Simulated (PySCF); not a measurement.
## [Er(HCN)2]3+ at several levels of theory

Computed with PySCF 2.14.0 (density fitting, no spin-orbit coupling) at the geometry relaxed with r2SCAN:

```xyz
7
[Er(HCN)2]3+ (singlet in the valence; each metal's 4f electrons, 11 of them, lie in its core potential, out of spins and levels)
Er    0.6315   -1.3423    0.0000
N     0.0852   -0.1811    1.8353
C    -0.1878    0.3992    2.8073
H    -0.4464    0.9488    3.7350
N     0.0852   -0.1811   -1.8353
C    -0.1878    0.3992   -2.8073
H    -0.4464    0.9488   -3.7350
```

```json
{"level": "r2SCAN", "basis": "Er lcecp-1-SVP with ECP57, N def2-SVP, C def2-SVP, H def2-SVP", "state": "singlet", "HOMO (eV)": "-24.28", "gap (eV)": "6.13", "charge on Er1 (e)": "2.18", "population of f-type functions on Er1 (polarisation alone where 4f lies in the core)": "0.03", "dipole about the centre of mass (D)": "4.97", "largest force component (eV/Å)": "0.01"}
{"level": "PBE0", "basis": "the same", "state": "singlet", "HOMO (eV)": "-25.38", "gap (eV)": "7.75", "charge on Er1 (e)": "2.19", "population of f-type functions on Er1 (polarisation alone where 4f lies in the core)": "0.03", "dipole about the centre of mass (D)": "4.94", "largest force component (eV/Å)": "0.42"}
{"level": "TPSSh", "basis": "the same", "state": "singlet", "HOMO (eV)": "-24.55", "gap (eV)": "6.57", "charge on Er1 (e)": "2.18", "population of f-type functions on Er1 (polarisation alone where 4f lies in the core)": "0.03", "dipole about the centre of mass (D)": "4.98", "largest force component (eV/Å)": "0.09"}
{"level": "B3LYP", "basis": "the same", "state": "singlet", "HOMO (eV)": "-25.08", "gap (eV)": "7.04", "charge on Er1 (e)": "2.14", "population of f-type functions on Er1 (polarisation alone where 4f lies in the core)": "0.03", "dipole about the centre of mass (D)": "4.98", "largest force component (eV/Å)": "0.22"}
{"level": "r2SCAN", "basis": "Er lcecp-1-TZVP with ECP57, N def2-TZVP, C def2-TZVP, H def2-TZVP", "state": "singlet", "HOMO (eV)": "-24.18", "gap (eV)": "6.09", "charge on Er1 (e)": "2.37", "population of f-type functions on Er1 (polarisation alone where 4f lies in the core)": "0.03", "dipole about the centre of mass (D)": "4.99", "largest force component (eV/Å)": "0.86"}
```

In the lcecp rows the 4f levels are missing from HOMO and gap, and the state counts the valence alone.

Charges are Mulliken's, which hang on the basis. The relaxation used the grid (50, 194), these runs (75, 302) or, all-electron (x2c bases, spin-free X2C Hamiltonian), (99, 590).

Question: What does BLYP with Er lcecp-1-SVP with ECP57, N def2-SVP, C def2-SVP, H def2-SVP give here?

Answer: state singlet, HOMO (eV) -23.86, gap (eV) 5.19, charge on Er1 (e) 2.05, population of f-type functions on Er1 (polarisation alone where 4f lies in the core) 0.03, dipole about the centre of mass (D) 5.14, largest force component (eV/Å) 0.83. Time: 9.9 s on 2 threads of Intel(R) Xeon(R) Platinum 8259CL CPU @ 2.50GHz (Skylake/Cascade Lake) (shared host), from an already converged density.

In the first row's basis the gap widens with exact exchange: 5.2 to 6.1 eV for BLYP, r2SCAN (none); 6.6 to 7.7 eV for TPSSh, B3LYP, PBE0 (a fixed share).

No frequency check is given that shows the relaxed geometry to be a minimum. An lcecp potential fixes the number of 4f electrons, so in runs with it no electron can move into or out of that shell.
